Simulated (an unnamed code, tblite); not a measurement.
Complexes of Ru with 6 d electrons: E(high spin) − E(low spin) (eV) at several levels, gas phase, relaxed structures; the unnamed code, xTB through tblite. Each state is relaxed at the level in the geometry column; the other columns are single points. Core potentials for Ru in the def2 sets, no spin–orbit coupling. xTB has no spin-polarisation term. Singlets are spin-restricted. Names give formal oxidation states. The structures are stationary points that may keep the symmetry of their start. Remarks come from the PBE and PBE0 runs and from stability tests at other levels; not every state was tested.

| species | state | geometry | GFN1-xTB | GFN2-xTB | PBE-D4/def2-TZVP | r2SCAN-D4/def2-TZVP | PBE0-D4/def2-TZVP | remarks |
| --- | --- | --- | --- | --- | --- | --- | --- | --- |
| Ru(C5H4Me)(CO)2(SiH3) (C8H10O2RuSi) | triplet − singlet | PBE0-D4/def2-SVP | 2.23 | 2.53 | 2.58 | 2.59 | 2.72 | – |
| RuCp(C5H4SiH3) (C10H12RuSi) | triplet − singlet | r2SCAN-D4/def2-SVP | 1.93 | 1.61 | 2.66 | 2.57 | 2.62 | – |
| Ru(C6H6)Cl2(py) (C11H11Cl2NRu) | triplet − singlet | PBE-D4/def2-SVP | 0.98 | 0.79 | 1.44 | 1.39 | 1.46 | restricted SCF unstable in HF |
| RuCp(CO)2(CN) (C8H5NO2Ru) | triplet − singlet | r2SCAN-D4/def2-SVP | 2.25 | 2.39 | 2.49 | 2.44 | 2.58 | – |
| Ru(C5H4Me)(CO)2(CHO) (C9H8O3Ru) | triplet − singlet | PBE-D4/def2-SVP | 2.04 | 2.25 | 2.20 | 2.21 | 2.38 | – |
| Ru(C5H4Me)(CO)2(OH) (C8H8O3Ru) | triplet − singlet | r2SCAN-D4/def2-SVP | 1.65 | 1.75 | 1.71 | 1.74 | 1.83 | – |
| Ru(C5H4COMe)2 (C14H14O2Ru) | triplet − singlet | PBE-D4/def2-SVP | 1.72 | 1.30 | 2.36 | 2.23 | 2.33 | – |

Over the 7 species that have every level, the mean is 1.83 at GFN1-xTB, 1.80 at GFN2-xTB, 2.21 at PBE-D4/def2-TZVP, 2.17 at r2SCAN-D4/def2-TZVP, 2.27 at PBE0-D4/def2-TZVP.

Timing: 137 timed runs behind this (inputs of 17 to 31 atoms), on 1 to 4 threads of various AMD EPYC, Arm Neoverse and Intel Xeon processors, plus one NVIDIA H100 GPU for 36 of the runs. For example: PBE0-D4/def2-SVP relaxation in the unnamed code (22 atoms), 61 s on 4 threads. Each time covers all that its run computed. The hosts and some GPUs were shared, and the unnamed code was a development build.
